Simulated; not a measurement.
The numbers below are computed, except where a source is named.
The berkelium ion Bk29+, 68 electrons, occupied as [Xe] 4f14.

Level of theory: scalar-relativistic Kohn-Sham, BLYP, spin-polarised, spherical densities, finite nucleus; Fermi nuclear charge, rms radius 5.82 fm (estimated from 0.836 A^(1/3) + 0.57 fm) (a radial shooting solver on a logarithmic mesh with Libxc functionals).

Energy parts (hartree):
part                       energy
total                 -31702.2741
kinetic                38195.8310
electron-nucleus      -78988.7392
Hartree                 9579.1657
exchange-correlation    -488.5316

Orbitals (lengths in bohr, moments of r in powers of bohr; r(90%) holds 90 % of the orbital's charge):
1s: occ. 2; eigenvalue (hartree) -4883.617; r(90%) 0.0235; <r^2> 0.0002247
2s: occ. 2; eigenvalue (hartree) -956.5720; r(90%) 0.0828; <r^2> 0.003331
2p: occ. 6; eigenvalue (hartree) -785.1012; r(90%) 0.0819; <r^2> 0.003067
3s: occ. 2; eigenvalue (hartree) -267.4508; r(90%) 0.200; <r^2> 0.02132
3p: occ. 6; eigenvalue (hartree) -220.3919; r(90%) 0.212; <r^2> 0.02334
3d: occ. 10; eigenvalue (hartree) -182.8561; r(90%) 0.200; <r^2> 0.01950
4s: occ. 2; eigenvalue (hartree) -91.15211; r(90%) 0.417; <r^2> 0.09632
4p: occ. 6; eigenvalue (hartree) -75.68479; r(90%) 0.455; <r^2> 0.1134
4d: occ. 10; eigenvalue (hartree) -61.31283; r(90%) 0.479; <r^2> 0.1215
4f: occ. 14; eigenvalue (hartree) -46.59981; r(90%) 0.479; <r^2> 0.1137
5s: occ. 2; eigenvalue (hartree) -40.85735; r(90%) 0.793; <r^2> 0.3599
5p: occ. 6; eigenvalue (hartree) -35.35878; r(90%) 0.870; <r^2> 0.4319

The highest occupied level is 5p at -962.16 eV. Summed over all electrons, <r^2> = 7.395 bohr^2, which gives a Langevin (diamagnetic) susceptibility term of -5.86 x 10^-6 cm^3/mol. For comparison, the ionisation energy in NIST's Atomic Spectra Database is 960 eV (theoretical). In exact Kohn-Sham theory the highest level is minus the ionisation energy, but local and semilocal functionals leave it too shallow, through self-interaction and a potential that decays too fast; potentials with the right tail come closer. The electron density at the nucleus is 1.055e+07 e/bohr^3 (large components only).

Beside tabulated values, note that scalar-relativistic runs lack spin-orbit coupling.

Cost: the run behind this needed 0.27 s of wall time on one thread (processor not recorded).
